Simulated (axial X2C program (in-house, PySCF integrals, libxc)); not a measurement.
# Spin–orbit effects down a group: molecules with Li, PBE0

Calculated with an in-house all-electron X2C program for linear molecules (integrals from PySCF), spin-free (one-electron X2C) or two-component (2c: spin–orbit coupling with atomic mean-field Coulomb and Gaunt terms, which also bring small scalar terms), in Dyall basis sets with cores contracted in-house; open shells are unrestricted.

Basis sets: At dyall-cv3z, Br dyall-v3z, F dyall-av3z, I dyall-cv3z, Li dyall-cv3z, Li dyall-v3z.

```
molecule  spin-free state  Re (Å)  ωe (cm⁻¹)  De (eV)  2c state  Re 2c (Å)  ωe 2c (cm⁻¹)  De 2c (eV)
     LiF   M_S = 0, Λ = 0   1.561      912.4     5.70     Ω = 0      1.561         912.2        5.70
    LiBr   M_S = 0, Λ = 0   2.168      563.3     4.24     Ω = 0      2.169         562.7        4.14
     LiI                ?       ?          ?        ?         ?          ?             ?           ?
    LiAt   M_S = 0, Λ = 0   2.475      467.2     3.40     Ω = 0      2.494         449.2        2.63
```

Task: Estimate the 2c Re and ωe of LiI as the mean of its neighbours in the table.

Result: Re ≈ 2.332 Å, ωe ≈ 506.0 cm⁻¹. The PBE0 runs give the row below, so the estimate misses by -0.061 Å and 10.3 cm⁻¹.

```tsv
molecule	spin-free state	Re (Å)	ωe (cm⁻¹)	De (eV)	2c state	Re 2c (Å)	ωe 2c (cm⁻¹)	De 2c (eV)
LiI	M_S = 0, Λ = 0	2.391	498.0	3.70	Ω = 0	2.393	495.7	3.44
```

Each entry is the lowest single determinant of a limited PBE0 search at one distance. De goes to single-determinant-based atoms at the same level (for ions the charge split of lowest energy) and is withheld (n/a) where an atom does not fit its ground term or J level. Main or longest-lived isotopes. Some light 2c atoms are not at their ground J level, so De misses part of their lowering (0.04 eV or less). The functionals have no current term, which raises determinants with orbital currents.

Timing: 8 timed runs behind this (inputs of 2 atoms) took 1 to 10 s of wall time each (median 3.5 s), on one thread of Arm Neoverse N1 or Arm Neoverse V1 (where recorded). Some hosts were shared, so the times are rough.
